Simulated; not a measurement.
ZrCp2(CCH)2 (C14H12Zr), relaxed as a singlet with RKS PBE-D4/def2-SVP, starting from the GFN2-xTB geometry. Force threshold 0.03 eV/Å.

In the def2 sets Zr takes a core potential; there is no spin–orbit coupling.

Start:

```xyz
27

Zr   -0.1522    0.2144    0.0380
C    -0.1708   -2.1954   -0.7380
C    -0.9167   -1.4694   -1.6903
C    -2.1044   -1.0241   -1.0630
C    -2.0777   -1.4532    0.2775
C    -0.8718   -2.1628    0.4875
H     0.7027   -2.8010   -0.9501
H    -0.7018   -1.4020   -2.7517
H    -2.9316   -0.5256   -1.5535
H    -2.8849   -1.3496    0.9926
H    -0.6199   -2.7264    1.3801
C     2.1129   -0.6713    0.6959
C     1.9007    0.4507    1.5253
C     1.9000    1.6028    0.7085
C     2.1106    1.1939   -0.6247
C     2.2365   -0.2126   -0.6361
H     2.3128   -1.6792    1.0434
H     1.8767    0.4452    2.6092
H     1.8396    2.6269    1.0562
H     2.2706    1.8527   -1.4703
H     2.5458   -0.8075   -1.4894
C    -0.8041    1.7866   -1.3432
C    -1.1679    2.6558   -2.1016
H    -1.4814    3.4131   -2.7724
C    -1.1285    0.9973    1.8368
C    -1.6644    1.4334    2.8294
H    -2.1308    1.8075    3.7037
```

| step | energy (eV) | largest force component (eV/Å) | SCF passes |
| --- | --- | --- | --- |
| 1 | -15963.4188 | 2.033 | 26 |
| 2 | -15963.7897 | 0.586 | 29 |
| 3 | -15963.8540 | 0.255 | 22 |
| 4 | -15963.8600 | 0.102 | 24 |
| 5 | -15963.8608 | 0.025 | 24 |

Force components are those of the run's own axes.

End:

```xyz
27

Zr   -0.0964    0.1318    0.0227
C    -0.2280   -2.2551   -0.7737
C    -0.9642   -1.4818   -1.7162
C    -2.1180   -0.9607   -1.0532
C    -2.0925   -1.4094    0.2962
C    -0.9161   -2.1997    0.4761
H     0.7013   -2.8019   -0.9745
H    -0.6922   -1.3022   -2.7635
H    -2.8728   -0.3061   -1.5028
H    -2.8287   -1.1693    1.0704
H    -0.6055   -2.6844    1.4103
C     2.1788   -0.6442    0.7272
C     1.8981    0.4810    1.5527
C     1.8326    1.6349    0.7161
C     2.0989    1.2294   -0.6237
C     2.2995   -0.1815   -0.6235
H     2.3003   -1.6790    1.0702
H     1.7298    0.4646    2.6351
H     1.5891    2.6524    1.0443
H     2.1148    1.8840   -1.5013
H     2.5311   -0.7972   -1.5015
C    -0.6928    1.6629   -1.4631
C    -1.0760    2.5554   -2.2349
H    -1.4133    3.3379   -2.9041
C    -1.0381    0.8320    1.9020
C    -1.5813    1.2977    2.9155
H    -2.0583    1.7085    3.7972
```

By distances, no bond broke or formed. The bond that changes most is C25–C26, from 1.21 to 1.24 Å (atoms count from 1).

No frequencies were taken in this run, so the end may be a saddle point.

It took 36 s on 4 threads of Arm Neoverse V2 on a shared host.
